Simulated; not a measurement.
Two isomers of C4H3BrS: A = `Brc1cccs1`, B = `Brc1ccsc1`.

Isolated molecules relaxed with PBE0-D4/def2-TZVP; ΔE leaves out vibrations. CBS: MP2 limit from def2 TZ/QZ plus the TZ coupled-cluster correction, frozen cores. DFT in def2-TZVPP. B3LYP here is the variant with VWN-RPA as its local correlation; programs differ in this. For Br outer-core shells are correlated without core-valence functions, which leaves a few kJ/mol of doubt a bond. Scalar relativity is left out up to krypton.

(1) Which is lower in electronic energy at CCSD(T)/CBS, and by how much? (Estimate.)

(2) Give E(B) − E(A) in kcal/mol with CCSD(T)/def2-TZVPP, ωB97M-V, CCSD/def2-TZVPP, B3LYP-D4, B3LYP, r2SCAN-D4, PBE0-D4. (Estimate.)

(3) Does the order hold for the free energy at 298.15 K (harmonic terms from PBE0-D4)? (An estimate is asked.)

Largest T1 diagnostic: 0.011.

Answers

(1) Computed: B, by 2.0 kcal/mol.

(2) The calculation gave: CCSD(T)/def2-TZVPP -2.3, ωB97M-V -2.2, CCSD/def2-TZVPP -2.3, B3LYP-D4 -2.1, B3LYP -2.2, r2SCAN-D4 -2.3, PBE0-D4 -2.2. None reverses the order clearly.

(3) The calculation gave: Yes: G(B) − G(A) = -2.1 kcal/mol.

Leaving LDA and LC-ωPBE aside and taking each functional with its dispersion term where it has one, the values, not all of them listed here, spread over 0.4 kcal/mol, from r2SCAN0-D4 to BLYP-D4.

Wall times of runs on species here (9 atoms): BLYP-D4/def2-TZVPP single point (2 runs), 2.9 to 3.3 s each; r2SCAN-D4/def2-TZVPP single point (2 runs), 7.5 to 8 s each; wB97M-V/def2-TZVPP single point (2 runs), 17 to 20 s each; CCSD(T)/def2-TZVPP single point (2 runs), 5.6 to 6.6 min each. They ran on 4 threads of Arm Neoverse V1. The hosts were shared, and the program was a development build.
